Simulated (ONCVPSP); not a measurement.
**americium, ONCV: configuration errors across variants**

```
Element                 : Am
Generator               : ONCVPSP 4.0.1
Type                    : optimised norm-conserving Vanderbilt (ONCV)
Functional              : PBE
Relativity              : scalar-relativistic
Frozen core             : [Xe] 4f14 5d10 5f7
Valence charge          : 10
Reference configuration : 6s2 6p6 7s2
Partial waves           : 6s+7s: rc 2.45 bohr, ncon 3, nbas 8, qcut 5.1 1/bohr, 2 projectors; 6p: rc 2.35 bohr, ncon 3, nbas 7, qcut 5.3 1/bohr, 2 projectors, debl 2.8 Ha; d scattering state at 0.02 Ha: rc 2.60 bohr, ncon 3, nbas 6, qcut 3.6 1/bohr, 2 projectors, debl 2.3 Ha
Local potential         : polynomial inside 1.65 bohr (lpopt 4, dvloc0 0 Ha)
Core correction         : Teter function, fcfact 1.75, rcfact 1.7
```

In the d channel the program set the typed energies aside and used 0.050, 2.350 Ha.

All-electron excitation energies from the reference (eV): (1) 6s2 6p6 7s1 6.393; (2) 6s2 6p6 7s0 18.268; (3) 6s2 6p6 7s1.5 2.552; (4) 6s2 6p6 6d1 7s0 8.773.

Errors AE − PS in meV (a dash: test not solved or not reliable):

| change | (1) | (2) | (3) | (4) | bound ghosts | GHOST(+) flags above zero |
| --- | --- | --- | --- | --- | --- | --- |
| base | -36 | -192 | -8.0 | -10 | none | s |
| core correction Teter function, fcfact 1.75, rcfact 0.94 | -20 | -71 | -5.5 | +31 | none | s |
| core correction Teter function, fcfact 1.75, rcfact 1.14 | -20 | -72 | -5.6 | +30 | none | s |
| core correction Teter function, fcfact 1.75, rcfact 1.24 | -20 | -75 | -5.6 | +29 | none | s |
| core correction Teter function, fcfact 1.75, rcfact 1.38 | -21 | -87 | -5.8 | +25 | none | s |
| core correction Teter function, fcfact 1.75, rcfact 1.58 | -28 | -139 | -6.8 | +8.8 | none | s |
| core correction Teter function, fcfact 1.75, rcfact 1.76 | -41 | -224 | -8.8 | -22 | none | s |
| core correction Teter function, fcfact 1.75, rcfact 1.84 | -48 | -270 | -10 | -41 | none | s |

Q: Give the same row for: core correction Teter function, fcfact 1.75, rcfact 1.98.

A: -67, -365, -13, -79; bound ghosts: none; GHOST(+) flags above zero: s.

Cost: 9 timed runs behind this needed 5 to 5.3 s of wall time each (median 5.2 s), on one thread (processor not recorded).
